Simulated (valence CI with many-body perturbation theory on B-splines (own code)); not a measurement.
Values are calculated unless marked as measured or tabulated.
# Level structure of Md88+

Method: valence CI with perturbative core correlation (CI+MBPT): three valence electrons over a frozen Dirac-Fock core [Ne], a basis of 11 s, 11 p, 10 d, 8 f, 5 g, 2 h functions for each j, with the one-electron correlation potential Σ1, the two-electron term Σ2, the three-electron term Σ3, Breit, model QED; selected CI, second order for the rest, scaled by the run's own slope (own B-spline code, finite nucleus).

No measured spectrum was set against this ion. As an estimate, large intervals hold to a few tenths of a per cent, small ones and those within an open d or f shell to about a per cent.

Levels 136 to 156 of 156, with energies above the lowest level, (3s^2 3p1/2) J=1/2. "Leading %" is the weight of the configuration and term that name the level; weights of strongly mixed levels are sums over their largest components and can fall short. In the jj column 3d3/2^4 stands for four electrons in 3d with j = 3/2.

```csv
No.,Configuration,Term,J,E (eV),Leading %,Second component,Leading jj
136,3p.3d2,2P°,1/2,7040.7,64,22 % 3p.3d2 2S°,3p3/2 3d5/2^2 (100 %)
137,3d3,2D,5/2,7058.3,54,25 % 3d3 2F,3d3/2^2 3d5/2 (100 %)
138,3p.3d2,2F°,7/2,7061.3,51,21 % 3p.3d2 4D°,3p3/2 3d5/2^2 (100 %)
139,3p.3d2,2D°,5/2,7066.9,59,15 % 3p.3d2 2F°,3p3/2 3d5/2^2 (100 %)
140,3p.3d2,2P°,3/2,7067.5,66,11 % 3p.3d2 2D°,3p3/2 3d5/2^2 (100 %)
141,3p.3d2,2P°,3/2,7086.6,50,29 % 3p.3d2 2D°,3p3/2 3d5/2^2 (99 %)
142,3s.3p.4p,4D,1/2,7106.5,71,20 % 3s.3p.4p 2P,3s 3p1/2 4p1/2 (100 %)
143,3s.3p.4p,4D,3/2,7128.5,38,35 % 3s.3p.4p 2D,3s 3p1/2 4p1/2 (100 %)
144,3s.3p.4p,4P,1/2,7155.1,44,31 % 3s.3p.4p 2S,3s 3p1/2 4p1/2 (100 %)
145,3p2.4s,4P,1/2,7321.2,45,32 % 3p2.4s 2S,3p1/2^2 4s (99 %)
146,3d3,4F,7/2,7338.7,74,24 % 3d3 2G,3d3/2 3d5/2^2 (100 %)
147,3d3,4F,9/2,7344.8,46,39 % 3d3 2H,3d3/2 3d5/2^2 (100 %)
148,3d3,2H,11/2,7356.6,100,,3d3/2 3d5/2^2 (100 %)
149,3d3,4P,3/2,7357.4,40,36 % 3d3 2D,3d3/2 3d5/2^2 (100 %)
150,3d3,4P,5/2,7361.6,46,34 % 3d3 2D,3d3/2 3d5/2^2 (100 %)
151,3d3,2P,1/2,7362.1,55,45 % 3d3 4P,3d3/2 3d5/2^2 (100 %)
152,3d3,2F,7/2,7374.9,73,25 % 3d3 2G,3d3/2 3d5/2^2 (100 %)
153,3d3,2F,5/2,7378.5,50,35 % 3d3 2D,3d3/2 3d5/2^2 (100 %)
154,3d3,2D,3/2,7414.2,86,10 % 3d3 2P,3d3/2 3d5/2^2 (100 %)
155,3p2.4p,2P°,1/2,7431.4,47,37 % 3p2.4p 4D°,3p1/2^2 4p1/2 (99 %)
156,3s2.4p,2P°,3/2,7565.8,99,,3s^2 4p3/2 (99 %)
```

Time and hardware: a run of the calculation behind this took 65 s on one thread of Arm Neoverse V1. The host was shared, so the time is rough.
